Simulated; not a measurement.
A made-up structure of C2H5NSi, closed shell:

```
9
angstrom
N -1.0907 1.2801 -1.4527
C 0.1026 1.2866 -0.7071
C 0.7429 0.2055 0.3082
Si -0.0164 -1.4495 0.8842
H -1.5958 0.3748 -1.2653
H 0.7411 2.2323 -0.8415
H 1.8205 0.4902 0.7579
H -1.4474 -1.9617 0.3904
H 0.7431 -2.4582 1.9259
```

It is relaxed with PBE-D4/def2-SVP and then PBE0-D4/def2-TZVP. Atoms count as bonded within 1.22 times the sum of their covalent radii (H–H: 0.88 Å). The end point is not checked to be a true minimum.

Question: Does its bonding change? (A judgement: the text doesn't fix the answer.)

Answer: Computed: No: no bond forms or breaks.

Where it ends: The first stage lowers the energy by 1.43 eV in 8 steps. It ends as C₂H₅NSi (N=CC=[SiH2]):
N1  (-0.933, 1.101, -1.366)
C2  (0.051, 1.189, -0.564)
C3  (0.705, 0.140, 0.205)
Si4  (-0.046, -1.262, 0.842)
H5  (-1.220, 0.125, -1.476)
H6  (0.465, 2.194, -0.421)
H7  (1.743, 0.317, 0.480)
H8  (-1.484, -1.554, 0.671)
H9  (0.718, -2.250, 1.629)
(Å)

For scale, one of the runs: PBE0-D4/def2-TZVP relaxation, 160 basis functions, launched by `dft run in.yaml --threads 2 --pin off --events-out ev --progress --plain --max-ram 4352MiB`. Hardware: 2 CPU threads of an Arm Neoverse V2, shared host. Wall time about 48 s.
